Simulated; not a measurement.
Species: Pu III. Configuration: [Rn] 5f6. All-electron calculation, scalar-relativistic Kohn-Sham, LB94 model potential, spin-polarised, spherical densities, finite nucleus; open shells are filled with parallel spins first (spin-orbit coupling, left out, can overturn this in heavy ions); Fermi nuclear charge, rms radius 5.8948 fm. Program: a radial shooting solver on a logarithmic mesh with Libxc functionals.

Normalised radial functions P(r) = r R(r), r in bohr:

r,6s down,6p up
0.0016,0.0952,0.0050
0.002186,0.1110,0.0081
0.002986,0.1254,0.0132
0.004079,0.1352,0.0213
0.005573,0.1354,0.0338
0.007614,0.1191,0.0524
0.0104,0.0790,0.0784
0.01421,0.0104,0.1112
0.01941,-0.0809,0.1453
0.02652,-0.1692,0.1662
0.03652,-0.2028,0.1474
0.0499,-0.1204,0.0629
0.06817,0.0793,-0.0831
0.09313,0.2672,-0.2133
0.1272,0.2160,-0.1867
0.1738,-0.1315,0.0570
0.2375,-0.3971,0.3048
0.3244,-0.1153,0.1972
0.4432,0.4596,-0.2499
0.6055,0.4581,-0.4680
0.8271,-0.3020,-0.0574
1.13,-0.9581,0.6063
1.556,-0.8990,0.8934
2.126,-0.4647,0.6832
2.904,-0.1372,0.3178
3.968,-0.0205,0.0837
5.421,-0.0012,0.0106
7.405,0.0000,0.0005
10.12,0.0000,0.0000

6s down: eigenvalue -67.944 eV, 5 radial nodes at r = 0.0148, 0.0610, 0.157, 0.345, 0.744 bohr, <r> = 1.41 bohr, 90 % of the charge inside 2.01 bohr. 6p up: eigenvalue -43.124 eV, 4 radial nodes at r = 0.0577, 0.164, 0.376, 0.850 bohr, <r> = 1.75 bohr, 90 % of the charge inside 2.53 bohr.

The run behind this took 0.7 s on one thread (processor not recorded).
